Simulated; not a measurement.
The same stannylene extrusion along the group C, Si, Ge, Sn.

Gas-phase electronic energies from the program, PBE0-D4/def2-TZVP geometries. CBS: MP2 limit from def2 TZ/QZ plus the TZ coupled-cluster correction, frozen cores. This one scheme is used for every species. Functionals use def2-TZVPP. Elements past krypton have def2 core potentials. For Ge, Sn outer-core shells are correlated without core-valence functions, which leaves a few kJ/mol of doubt a bond. Scalar relativity is left out up to krypton. One conformer a species, not always the lowest.

```
                                     reaction  ωB97X-V (kJ/mol)  CCSD/CBS(def2) (kJ/mol)  B97M-V (kJ/mol)  r2SCAN-D4 (kJ/mol)
                 `OC(F)(F)F` → `F[C]F` + `OF`               648                      654              640                 661
             `O[Si](F)(F)F` → `F[Si]F` + `OF`               822                      853              824                 841
`[OH][Ge]([F])([F])[F]` → `[F][Ge][F]` + `OF`               548                      563              547                 552
`[OH][Sn]([F])([F])[F]` → `[F][Sn][F]` + `OF`               416                      433              417                 413
```

(1) Give the CCSD(T)/CBS values in the same order. (Best estimate.)

Largest T1 diagnostic: 0.017, for `F[C]F`.

Results:

(1) The calculation gave: 646, 843, 556, 431 kJ/mol.

Wall times of runs on species here (3 to 6 atoms): PBE0-D4/def2-TZVPP single point (9 runs), 0.3 to 1.8 s each; PBE0-D4/def2-TZVP vibrational analysis (9 runs), 3.3 to 60 s each. They ran on 2 to 4 threads of AMD EPYC 7R13 or Arm Neoverse V1 (where recorded). Some hosts were shared, so the times are rough. The program was a development build.
